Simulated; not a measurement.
Reaction (cleavage of the Si–Si bond): `FCN[SiH2][SiH3]` + `O[SiH](S)Cl` → `[SiH3]O[SiH](S)Cl` + `FCN[SiH3]`

Isolated molecules relaxed with PBE0-D4/def2-TZVP; ΔE leaves out vibrations. CCSD(T)/CBS is the MP2 limit (def2-TZVPP, def2-QZVPP) plus CCSD(T) − MP2 in def2-TZVPP, frozen cores. DFT in def2-TZVPP. One conformer a species, not always the lowest.

| level | ΔE (eV) |
| --- | --- |
| ωB97X-V | -1.05 |
| r2SCAN | -0.98 |

Task: What does CCSD(T)/CBS give? (An estimate is asked.)

Result: Computed: -1.09 eV. The listed levels differ from it by 0.04, 0.11 eV.

Largest T1 diagnostic among the species: 0.012.

In def2-TZVPP, CCSD(T) changes the Hartree–Fock value by +0.29 eV (the triples alone add +0.04 eV) and MP2 changes it by +0.21 eV. From PBE to PBE0 (25 % exact exchange), in def2-TZVPP and without D4, ΔE moves by −0.10 eV.

CCSD(T)/CBS has its own doubt, a few kJ/mol and more with outer-core shells, so smaller differences from it don't rank the levels.

Wall times of runs on species here (7 to 13 atoms): PBE0-D4/def2-TZVPP single point (4 runs), 3.3 to 5.5 s each; CCSD(T)/def2-TZVPP single point (4 runs), 72 s to 5.8 min each. They ran on 2 to 4 threads of Arm Neoverse V1. The hosts were shared, so the times are rough. The program was a development build.
